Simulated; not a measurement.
Md4+, 97 electrons, occupied as [Rn] 5f11. All-electron calculation, Dirac Kohn-Sham, HCTH/407, spin-unpolarised, spherical densities, point nucleus; open shells are shared between the two j in proportion to 2j + 1. Program: a radial shooting solver on a logarithmic mesh with Libxc functionals.

Unscreened Slater integrals over Kohn-Sham orbitals (hartree). Large and small components are both included. Empty in this configuration: 6d3/2.

integral            value
F0(5f7/2,5f7/2)   0.90252
F2(5f7/2,5f7/2)   0.45148
F4(5f7/2,5f7/2)   0.29626
F6(5f7/2,5f7/2)   0.21812
F0(5f7/2,5f5/2)   0.91388
F2(5f7/2,5f5/2)   0.45722
F4(5f7/2,5f5/2)   0.30016
G2(5f7/2,5f5/2)   0.45639
G4(5f7/2,5f5/2)   0.29971
G6(5f7/2,5f5/2)   0.22073
F0(5f7/2,6p3/2)   0.67391
F2(5f7/2,6p3/2)   0.28346
G2(5f7/2,6p3/2)   0.16387
G4(5f7/2,6p3/2)   0.12470
F0(5f7/2,6p1/2)   0.75775
G4(5f7/2,6p1/2)   0.18123
F0(5f7/2,6d3/2)   0.54126
F2(5f7/2,6d3/2)   0.18213
G3(5f7/2,6d3/2)  0.073621
G5(5f7/2,6d3/2)  0.056679
F0(5f5/2,5f5/2)   0.92570
F2(5f5/2,5f5/2)   0.46356
F4(5f5/2,5f5/2)   0.30455
F0(5f5/2,6p3/2)   0.67794
F2(5f5/2,6p3/2)   0.27991
G2(5f5/2,6p3/2)   0.15564
G4(5f5/2,6p3/2)   0.11940
F0(5f5/2,6p1/2)   0.76365
G2(5f5/2,6p1/2)   0.23852
F0(5f5/2,6d3/2)   0.54328
F2(5f5/2,6d3/2)   0.17822
G1(5f5/2,6d3/2)  0.085846
G3(5f5/2,6d3/2)  0.069156
F0(6p3/2,6p3/2)   0.58410
F2(6p3/2,6p3/2)   0.32150
F0(6p3/2,6p1/2)   0.62634
G2(6p3/2,6p1/2)   0.31356
F0(6p3/2,6d3/2)   0.49687
F2(6p3/2,6d3/2)   0.25424
G1(6p3/2,6d3/2)   0.30082
G3(6p3/2,6d3/2)   0.18921
F0(6p1/2,6p1/2)   0.68492
F0(6p1/2,6d3/2)   0.51859
G1(6p1/2,6d3/2)   0.23110
F0(6d3/2,6d3/2)   0.44379
F2(6d3/2,6d3/2)   0.24040

The calculation behind this took 0.22 s on one thread (processor not recorded).
